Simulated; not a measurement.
Question: The flerovium ion Fl3+ is in [Rn] 5f14 6d10 7s1. Calculated with a radial shooting solver on a logarithmic mesh with Libxc functionals: non-relativistic Kohn-Sham, PBE, spin-polarised, spherical densities, point nucleus. Open shells are filled with parallel spins first. One electron is removed from 6p, 6d, 6s, 7s in turn, with full relaxation. Which removal costs least, and what does each cost?

Answer: 7s 34.533 eV; 6d 54.133 eV; 6p 100.46 eV; 6s 129.05 eV. The 7s electron leaves first.

Run times: 5 timed runs behind this took 0.27 to 0.29 s of wall time each (median 0.28 s), on one thread (processor not recorded).
